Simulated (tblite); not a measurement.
C38H44 (nanocrystal C) at step 0 of a GFN2-xTB optimisation (tblite, gas phase), coordinates in Å:

```
  1 C    -1.7027   -0.7958   -0.0781
  2 C     0.0727   -2.5749   -0.0834
  3 C     0.0811   -0.7963   -1.8590
  4 C    -2.6000   -1.6813   -0.9745
  5 C    -3.4921   -0.7952   -1.8566
  6 C     0.0726   -0.7945    1.7044
  7 C    -0.8157   -1.6840    0.8119
  8 C    -1.7042    2.7757   -0.0750
  9 C     0.0786    0.9874   -0.0769
 10 C    -1.7104    0.9887   -1.8584
 11 C    -0.8179    0.0966   -0.9704
 12 C    -2.6018    0.0958   -2.7518
 13 C    -2.6027    1.8820   -0.9633
 14 C    -3.4889    0.9889   -0.0792
 15 C    -4.3850    0.1029   -0.9681
 16 C     0.0740    0.9901    3.4968
 17 C    -1.7072    0.9914    1.7079
 18 C     0.0748    2.7696    1.7060
 19 C    -0.8164    1.8831    0.8177
 20 C    -0.8130    0.0987    2.6014
 21 C    -2.6016    0.1016    0.8167
 22 C     1.8585   -0.7925   -0.0767
 23 C     1.8628   -2.5729   -1.8534
 24 C     3.6387   -0.7983   -1.8615
 25 C     2.7517   -1.6831   -2.7509
 26 C     0.9616   -1.6866   -0.9658
 27 C     1.8601   -0.7917   -3.6442
 28 C     1.8588   -0.7934    3.4917
 29 C     0.9683   -1.6853    2.5967
 30 C     1.8605    0.9899   -1.8566
 31 C     2.7548    0.0984   -0.9694
 32 C     0.9658    0.0991   -2.7516
 33 C     0.9667    1.8814   -0.9702
 34 C     0.9698    0.0965    4.3859
 35 C     1.8606    0.9913    1.7037
 36 C     2.7517    0.1000    2.5958
 37 C     0.9669    0.0979    0.8111
 38 C     0.9686    1.8838    2.5961
 39 H    -0.5523   -3.2107   -0.7059
 40 H     0.7004   -3.2034    0.5540
 41 H    -0.5535   -1.4256   -2.4855
 42 H    -1.9641   -2.3206   -1.5939
 43 H    -3.2237   -2.3140   -0.3426
 44 H    -4.1178   -1.4238   -2.4911
 45 H    -1.4488   -2.3133    1.4469
 46 H    -1.0802    3.4039   -0.7092
 47 H    -2.3345    3.4024    0.5522
 48 H    -1.0786    1.6214   -2.4870
 49 H    -1.9684   -0.5311   -3.3809
 50 H    -3.2267    0.7278   -3.3791
 51 H    -3.2295    2.5033   -1.5945
 52 H    -4.1138    1.6201    0.5525
 53 H    -5.0125   -0.5319   -0.3389
 54 H    -5.0155    0.7255   -1.6006
 55 H    -0.5527    1.6179    4.1213
 56 H    -2.3374    1.6218    2.3369
 57 H    -0.5468    3.3966    2.3344
 58 H     0.7079    3.4099    1.0770
 59 H    -1.4450   -0.5322    3.2320
 60 H    -3.2295   -0.5295    1.4435
 61 H     2.4849   -1.4224    0.5543
 62 H     2.4926   -3.2071   -1.2326
 63 H     1.2318   -3.2061   -2.4885
 64 H     4.2720   -1.4198   -1.2296
 65 H     4.2779   -0.1614   -2.4873
 66 H     3.3756   -2.3132   -3.3798
 67 H     1.2325   -1.4202   -4.2740
 68 H     2.4912   -0.1664   -4.2669
 69 H     2.4847   -1.4286    4.1148
 70 H     0.3357   -2.3184    3.2339
 71 H     1.5960   -2.3190    1.9727
 72 H     2.4869    1.6151   -2.4867
 73 H     3.3824    0.7258   -0.3348
 74 H     0.3388    0.7320   -3.3796
 75 H     0.3431    2.5109   -1.6013
 76 H     1.6043    2.5090   -0.3396
 77 H     0.3363   -0.5321    5.0122
 78 H     1.5976    0.7291    5.0169
 79 H     2.4883    1.6151    1.0742
 80 H     3.3785   -0.5365    1.9719
 81 H     3.3790    0.7262    3.2280
 82 H     1.5928    2.5080    3.2300
```

(1) What are the forces on the atoms (eV/Å)?

Results:

(1) 
```
  1 C    -0.44    0.03    0.04
  2 C     0.04    0.51    0.33
  3 C     0.45    0.65    0.35
  4 C    -0.12    0.54    0.09
  5 C     0.32    0.51    0.17
  6 C     0.16   -0.10    0.21
  7 C     0.41    0.18   -0.43
  8 C    -0.30   -0.79   -0.10
  9 C    -0.13    0.28   -0.13
 10 C    -0.77   -0.40    0.28
 11 C     0.13    0.04   -0.03
 12 C    -0.02    0.07    0.70
 13 C     0.75   -0.38    0.41
 14 C     0.15   -0.45   -0.37
 15 C     0.69   -0.23   -0.01
 16 C     0.77   -0.57   -0.53
 17 C     0.39   -0.62   -0.36
 18 C     0.31   -0.50    0.04
 19 C     0.02    0.12   -0.09
 20 C     0.28    0.58   -0.40
 21 C     0.58    0.46   -0.57
 22 C    -0.45    0.49   -0.75
 23 C    -0.09    0.61   -0.34
 24 C    -0.36    0.32   -0.04
 25 C    -0.51    0.32    0.38
 26 C     0.35   -0.07   -0.09
 27 C    -0.06   -0.06    0.81
 28 C    -0.40    0.43   -0.51
 29 C    -0.10    0.69    0.48
 30 C    -0.58   -0.40    0.42
 31 C    -0.40   -0.61   -0.54
 32 C     0.77   -0.58    0.28
 33 C     0.46   -0.73   -0.14
 34 C    -0.04    0.08   -0.65
 35 C    -0.44   -0.56    0.92
 36 C    -0.71   -0.08    0.20
 37 C     0.13    0.01    0.20
 38 C    -0.59   -0.51   -0.39
 39 H     0.15   -0.18    0.09
 40 H    -0.17   -0.13   -0.27
 41 H     0.37    0.00   -0.04
 42 H    -0.51    0.08    0.06
 43 H    -0.03   -0.07    0.02
 44 H    -0.12   -0.07   -0.05
 45 H     0.00   -0.01   -0.02
 46 H    -0.18    0.17    0.16
 47 H    -0.01    0.14    0.05
 48 H    -0.39   -0.04    0.01
 49 H    -0.25    0.15   -0.15
 50 H    -0.05    0.01   -0.13
 51 H    -0.17    0.20   -0.15
 52 H    -0.12    0.09    0.09
 53 H    -0.07    0.08   -0.04
 54 H    -0.09    0.02    0.01
 55 H    -0.15    0.16    0.16
 56 H    -0.07    0.07    0.08
 57 H    -0.14    0.20    0.10
 58 H    -0.29    0.01    0.31
 59 H    -0.04   -0.04    0.02
 60 H    -0.10   -0.10    0.10
 61 H     0.04   -0.02   -0.34
 62 H     0.00   -0.09    0.04
 63 H     0.12    0.00    0.12
 64 H     0.09   -0.04   -0.02
 65 H    -0.05   -0.16    0.10
 66 H     0.14   -0.13   -0.13
 67 H     0.00   -0.01   -0.11
 68 H     0.06    0.08   -0.19
 69 H     0.14   -0.08    0.14
 70 H     0.12    0.07   -0.16
 71 H    -0.05   -0.03    0.38
 72 H     0.16    0.16   -0.16
 73 H     0.17   -0.08   -0.18
 74 H     0.12   -0.08   -0.15
 75 H     0.34    0.06    0.04
 76 H    -0.16   -0.02   -0.45
 77 H     0.05    0.01    0.10
 78 H    -0.04   -0.08    0.06
 79 H     0.08    0.10    0.28
 80 H     0.19    0.17    0.20
 81 H     0.12    0.02    0.00
 82 H     0.15    0.16    0.11
```

Run time: the GFN2-xTB geometry optimisation behind this (82 atoms in its input) took 1.8 s on 4 threads of Arm Neoverse V2, with a peak memory of 0.14 GiB. The host was shared, so the time is rough.
